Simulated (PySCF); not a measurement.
# Computed vibrations of [Nd(mal)]2+

[Nd(mal)]2+ (singlet in the valence; each metal's 4f electrons, 3 of them, lie in its core potential, out of spins and levels). PySCF 2.14.0, RKS PBE0, Nd lcecp-1-SVP with ECP49, O def2-SVP, C def2-SVP, H def2-SVP; non-relativistic Hamiltonian with scalar-relativistic core potentials where named; density fitting; no spin-orbit coupling. Central differences of gradients.

```xyz
9

Nd    0.0000    0.0000   -0.8407
O     1.3041    0.0000    0.8119
O    -1.3041    0.0000    0.8119
C     1.2177    0.0000    2.1100
C    -1.2177    0.0000    2.1100
C     0.0000    0.0000    2.7857
H     2.1750    0.0000    2.6540
H    -2.1750    0.0000    2.6540
H     0.0000    0.0000    3.8783
```

Run from Python with OMP_NUM_THREADS=2. Where DIIS fails, smearing, a level shift and second-order steps follow.
It took 2.5 min on 2 threads of Intel(R) Xeon(R) Platinum 8488C (Sapphire Rapids), with other jobs on the host.

What are the harmonic wavenumbers and infrared intensities?

Modes are labelled in C2v; negative numbers are unstable modes, those under 60 cm⁻¹ near the noise; a finer grid moves soft modes by up to 10 cm⁻¹.
```tsv
cm⁻¹	km/mol	symmetry
161	29.1	b1
260	0.0	a2
296	9.7	a1
355	8.2	b2
424	55.0	b1
494	32.6	b2
525	54.0	a1
842	14.1	b1
903	8.4	a1
1035	3.9	b1
1052	0.0	a2
1061	38.5	a1
1131	20.1	b2
1249	165.8	b2
1361	292.7	a1
1408	8.4	b2
1575	361.2	b2
1612	280.5	a1
3181	0.7	a1
3182	30.5	b2
3247	61.1	a1
```

Is this a minimum?

Yes. Ideal gas at 298.15 K and 1 bar: S = 339.1 J/(mol K), Cp = 90.1 J/(mol K), H − H(0 K) = 17.5 kJ/mol (rigid rotor, harmonic modes, spin degeneracy alone, that of the 4f electrons in the core included).

An lcecp potential fixes the number of 4f electrons, so in runs with it no electron can move into or out of that shell.
